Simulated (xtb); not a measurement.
C$_{2}$H$_{9}$AlO$_{4}$Si (SMILES [CH3][Al]([CH3])[O][Si](O)(O)O), singlet, geometry from GFN2-xTB (such geometries of metal compounds can be far from the true shape).

The xtb input:
```
$ xtb mol.xyz --gfn 1 --json

# file mol.xyz
17

Al    -0.08361096     1.59059272     0.93055930
C      1.11752489     3.02428199     0.23274765
H      2.16434657     2.70498471     0.24167730
H      1.05563987     3.95047062     0.80606611
H      0.88254577     3.26911754    -0.80779408
C     -1.34209611     1.62721872     2.47896089
H     -2.36270423     1.38378647     2.16792379
H     -1.37590383     2.59633354     2.97894984
H     -1.06879980     0.88199479     3.23229515
O     -0.02580329     0.13964329     0.09061247
Si     0.06261606    -1.26432402    -0.73781197
O      1.21961170    -2.20704706    -0.10619565
O      0.41028313    -0.96727297    -2.29221237
O     -1.34768025    -2.05822347    -0.66254550
H      1.04529252    -2.63577188     0.72586984
H      1.26435372    -0.60037842    -2.49971675
H     -2.09831567    -1.69350873    -1.12069751
```

Q: What is the computed HOMO-LUMO gap (GFN1-xTB (xtb))?

A: 4.96 eV

Q: What is the computed total energy (GFN1-xTB)?

A: -31.331209 Ha

Q: What is the computed dipole moment (GFN1-xTB)?

A: 3.11 D

Q: What partial charges in atom order does GFN1-xTB give?

A: Al1 0.44, C2 -0.21, H3 0.05, H4 0.04, H5 0.05, C6 -0.21, H7 0.05, H8 0.04, H9 0.05, O10 -0.48, Si11 0.66, O12 -0.51, O13 -0.51, O14 -0.51, H15 0.36, H16 0.36, H17 0.36
